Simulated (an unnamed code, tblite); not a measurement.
Removing an electron: [FeCp(CO)2(N2)]+ (C₇H₅FeN₂O₂⁺). Charge 1, multiplicity 1. Geometry: PBE-D4/def2-SVP. The unnamed code, gas phase; energy differences of separate SCF runs; the oxidised species was run as a doublet alone.

```xyz
17

Fe   -0.478   -0.005   -0.310
C     0.320    0.377    1.614
C     0.957    1.241    0.661
C     1.597    0.442   -0.334
C     1.364   -0.943    0.004
C     0.589   -0.978    1.209
H    -0.246    0.690    2.500
H     0.920    2.339    0.670
H     2.169    0.814   -1.194
H     1.733   -1.817   -0.547
H     0.260   -1.886    1.731
C    -1.882   -1.028    0.135
O    -2.761   -1.705    0.438
C    -0.483   -0.553   -2.021
O    -0.456   -0.924   -3.108
N    -1.502    1.503   -0.634
N    -2.101    2.432   -0.815
```

The xTB rows come from tblite. LC-ωPBE has ω = 0.4 bohr⁻¹. Single mean-field runs in def2-TZVP are fitted with def2-universal-jkfit.

```
            level  −HOMO (eV)  vertical IE (eV)  −LUMO (eV)  HOMO–LUMO gap (eV)
         GFN1-xTB       16.65             19.50       14.21                2.44
         GFN2-xTB       15.52             18.28       12.78                2.74
PBE0-D4/def2-TZVP       12.40             13.43        6.35                6.05
LC-ωPBE/def2-TZVP       14.90             13.53        4.02               10.88
```

(1) Estimate the rows for PBE-D4/def2-TZVP, r2SCAN-D4/def2-TZVP, r2SCANh-D4/def2-TZVP.

Answers

(1) 
```csv
level,−HOMO (eV),vertical IE (eV),−LUMO (eV),HOMO–LUMO gap (eV)
PBE-D4/def2-TZVP,11.04,13.65,7.98,3.06
r2SCAN-D4/def2-TZVP,11.25,13.57,7.76,3.49
r2SCANh-D4/def2-TZVP,11.79,13.48,7.14,4.65
```

Relaxing the oxidised species (PBE-D4/def2-SVP) changes its energy by -0.33 eV at PBE-D4/def2-TZVP, so the adiabatic ionisation energy to this nearest minimum is 13.32 eV. At PBE0-D4/def2-TZVP it is 12.97 eV.  Run but left out: PBE-QIDH/def2-TZVP (charge +2 doublet: ⟨S²⟩ 1.08, where a pure state has 0.75).  Raw xTB energy differences between charge states are shifted by several eV; the methods need an empirical correction for them.

Timing (inputs of 17 atoms), on AMD EPYC 7R13: PBE0-D4/def2-TZVP single point in the unnamed code (2 runs), 2.8 to 10 s each on one NVIDIA H100 GPU, with 2 threads. The hosts and some GPUs were shared, so the times are rough. The unnamed code was a development build.
